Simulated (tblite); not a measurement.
Compound: C₅H₁₂O₂Si₂.
Atom-mapped SMILES: `[O:1]=[C:2](/[CH:3]=[CH:4]/[O:5][SiH3:6])[CH2:7][CH2:8][SiH3:9]` (hydrogens: H10 on C3; H11 on C4; H12, H13, H14 on Si6; H15, H16 on C7; H17, H18 on C8; H19, H20, H21 on Si9)

Geometry (GFN2-xTB, Å), atoms numbered from 1 in this order:
```xyz
21
C5H12O2Si2 angstrom
O     -0.7663    0.3103    0.9895
C     -0.4396   -0.1975   -0.0685
C      0.9481   -0.2717   -0.5104
C      1.9359    0.2152    0.2538
O      3.2116    0.1657   -0.0910
Si     4.5709    0.8462    0.5290
C     -1.4724   -0.7540   -1.0108
C     -2.7791   -1.0299   -0.2838
Si    -3.2802    0.3833    0.9047
H      1.1634   -0.7222   -1.4668
H      1.6930    0.6644    1.2124
H      4.5709    0.7436    1.9875
H      5.5605    0.0073   -0.1254
H      4.6054    2.2503    0.1237
H     -1.0799   -1.6428   -1.5123
H     -1.6288    0.0109   -1.7793
H     -2.6750   -1.9533    0.2870
H     -3.5636   -1.2030   -1.0193
H     -4.7594    0.3891    0.8323
H     -2.8690    1.6883    0.3894
H     -2.9553    0.1168    2.2989
```

Level: GFN2-xTB in tblite, geometry and Hessian alike; calculated harmonic values, unscaled, isolated species. The method is semi-empirical: single wavenumbers can be off by several per cent or more. Modes of hydrogen on silicon can be 10 to 20 % off. One conformer, not necessarily the lowest.

Harmonic wavenumbers (cm⁻¹): 33.3, 45.3, 61.7, 75.5, 108.3, 136.2, 166.3, 208.5, 229.8, 304.8, 307.9, 345.9, 442.6, 535.4, 551.9, 590.0, 595.9, 628.2, 668.0, 693.3, 735.2, 743.0, 768.3, 784.2, 791.6, 812.5, 826.9, 853.7, 885.9, 918.7, 962.4, 990.1, 1071.0, 1096.1, 1102.5, 1192.5, 1225.5, 1276.2, 1295.6, 1309.0, 1339.1, 1441.9, 1493.0, 1612.2, 1703.1, 2116.2, 2257.5, 2265.9, 2287.6, 2315.6, 2360.6, 2929.0, 2954.1, 2986.2, 3004.4, 3013.0, 3101.8.

A = 4074, B = 363.6, C = 339.7 MHz; mass 160.038 u (most abundant isotopes); point group C1, symmetry number 1.

Task: Zero-point energy?

Result: ½Σν̃ = 32775 cm⁻¹ = 392.08 kJ/mol.

Task: Entropy at 350 K, 1 bar (ideal gas, RRHO, classical rotation)?

Result: Translation 175.49, rotation 131.02, vibration 205.14: S = 511.6 J/(mol K).

Task: And Cp and H(350 K) − H(0)?

Result: Cp = 226.08 J/(mol K), of which vibrations give 192.83 (their classical limit is 57 R = 473.9); H(350 K) − H(0) = 47.12 kJ/mol without the zero-point energy, 35.48 from vibrations.

Task: What must be added to the electronic energy to get the Gibbs energy at 350 K and 1 bar?

Result: ZPE + [H(350 K) − H(0)] − T·S = 392.08 + 47.12 − 179.08 = 260.12 kJ/mol.

Task: How do the functions run with temperature in this model?

Result: 
```
 T (K)  S (J/(mol K))  Cp (J/(mol K))  H − H(0) (kJ/mol)  G − H(0) (kJ/mol)  ln q(vib)
   150          370.0           121.8              12.21             -43.29       5.24
   250          444.5           174.9              27.01             -84.11       8.95
298.15          477.5           200.4              36.05            -106.31      10.66
   400          543.3           248.6              58.99            -158.34      14.21
   600          658.3           318.3             116.16            -278.80      20.87
   900          800.9           383.6             222.32            -498.45      29.97
```

q(vib) and H(0) count from the zero-point level.

Task: Blend soft modes into free rotors: weight 1/[1 + (100 cm⁻¹/ν̃)⁴] for the oscillator and the rest for a rotor with moment μB/(μ + B), μ = h/(8π²ν), B = 10⁻⁴⁴ kg m². What vibrational entropy results?

Result: 181.99 J/(mol K) in place of 205.14, which changes −T·S at 350 K by +8.10 kJ/mol.

Task: Which modes carry the vibrational entropy at 350 K?

Result: 33.3 cm⁻¹: 24.85; 45.3 cm⁻¹: 22.30; 61.7 cm⁻¹: 19.74; 75.5 cm⁻¹: 18.08; 108.3 cm⁻¹: 15.11; 136.2 cm⁻¹: 13.24 J/(mol K); the other 51 give 91.81 together.

Hindered rotation and anharmonicity are outside this model. Other conformers, if any are populated, would add a mixing term that is left out. The structure is chiral; the term R ln 2 for an equal mix with its mirror image is left out.

Time and hardware: the GFN2-xTB harmonic vibrations run behind this (21 atoms in its input) took 0.87 s of wall time on one thread of Arm Neoverse V2. The host was shared, so the time is rough.
